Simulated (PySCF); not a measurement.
Al$_{2}$Br$_{6}$, singlet, geometry from GFN2-xTB (such geometries of metal compounds can be far from the true shape). Base run: PySCF with DF-R2SCAN/cc-pVDZ.

PySCF was given this input:
```python
from pyscf import gto, scf, dft

mol = gto.Mole()
mol.atom = '''
    Al    1.766349   -0.015742   -0.034429
    Al   -1.731907   -0.003355   -0.002372
    Br    0.023208    1.743163   -0.035876
    Br    2.719119    0.002993    1.990394
    Br    2.664124   -0.041040   -2.084182
    Br    0.011126   -1.761871    0.013627
    Br   -2.647337    0.035334    2.039213
    Br   -2.667156   -0.035588   -2.035338
'''
mol.basis = 'cc-pvdz'
mol.charge = 0
mol.spin = 0
mol.verbose = 4
mol.build()

mf = dft.RKS(mol)
mf.xc = 'r2scan'
mf = mf.density_fit(auxbasis='def2-universal-jkfit')
mf.kernel()
mf.analyze()
```

Variants of this job, named by their change:

```csv
change,E (Eh),HOMO (eV),HOMO-LUMO gap (eV),core-seconds (rough),outcome
base,-15929.93694,-7.72,5.77,70,converged
functional = m06,…,…,…,40,converged
functional = mn15,-15931.77858,-9.24,8.31,40,converged
functional = b3lyp,-15930.25417,-8.28,6.66,20,converged
functional = wb97x_v,-,-,-,-,cut at the time limit
"functional = pw91,pw91",-15930.88863,-7.33,5.03,40,converged
functional = lc_wpbe,-15927.76083,-11.34,12.03,60,converged
functional = m06l,…,…,…,60,converged
functional = m062x,-15930.32673,-9.84,9.07,40,converged
functional = wb97m_v,-,-,-,-,cut at the time limit
functional = o3lyp,-15933.29130,-7.83,6.16,30,converged
functional = b97-1,…,…,…,30,converged
```

### Question
What belongs in the gaps?

### Answer

- functional = m06, E (Eh): -15929.44157
- functional = m06, HOMO (eV): -8.66
- functional = m06, HOMO-LUMO gap (eV): 7.18
- functional = m06l, E (Eh): -15929.44951
- functional = m06l, HOMO (eV): -7.60
- functional = m06l, HOMO-LUMO gap (eV): 5.85
- functional = b97-1, E (Eh): -15929.15070
- functional = b97-1, HOMO (eV): -8.34
- functional = b97-1, HOMO-LUMO gap (eV): 6.84

Total energies compare only within one method and basis.
